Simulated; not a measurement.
Effect of the nuclear size on the radon ion Rn3+, [Hg] 6p3. Calculated with a radial shooting solver on a logarithmic mesh with Libxc functionals: Dirac Kohn-Sham, relativistic LDA (MacDonald-Vosko exchange, VWN5 correlation), spin-unpolarised, spherical densities, finite nucleus; open shells fill j = l - 1/2 first; Fermi nuclear charge, rms radius 5.6915 fm. The rms radius is varied about that value; shifts are against it.

| rms radius (fm) | total energy shift (eV) | density at nucleus (e/bohr^3) | 1s1/2 shift (meV) | 2s1/2 shift (meV) | 5p1/2 shift (meV) | 6s1/2 shift (meV) | 6p1/2 shift (meV) | 6p3/2 shift (meV) | 7s1/2 (empty) shift (meV) |
|---|---|---|---|---|---|---|---|---|---|
| 4.6272 | -68.5 | 4.087e+06 | -26800 | -4240 | 0.334 | -9.37 | 0.682 | 1.27 | -2.25 |
| 5.2077 | -32.0 | 3.86e+06 | -12600 | -1980 | 0.153 | -4.38 | 0.319 | 0.593 | -1.05 |
| 5.6915 | 0 | 3.698e+06 | 0.000 | 0.000 | 0.000 | 0.000 | 0.000 | 0.000 | 0.000 |
| 6.1582 | 32.3 | 3.56e+06 | 12600 | 2000 | -0.149 | 4.41 | -0.321 | -0.597 | 1.06 |
| 6.3972 | 49.3 | 3.494e+06 | 19300 | 3050 | -0.225 | 6.74 | -0.489 | -0.913 | 1.62 |

Slopes of the eigenvalues against <r^2> in GHz/fm^2, as finite differences over the two radii next to the reference (eigenvalue slopes, not the field-shift constants of lines): 1s1/2 564000, 2s1/2 89200, 5p1/2 -6.75, 6s1/2 197, 6p1/2 -14.3, 6p3/2 -26.6, 7s1/2 (empty) 47.2.

Timing: 5 timed runs behind this took 0.24 to 0.25 s of wall time each (median 0.24 s), on one thread (processor not recorded).
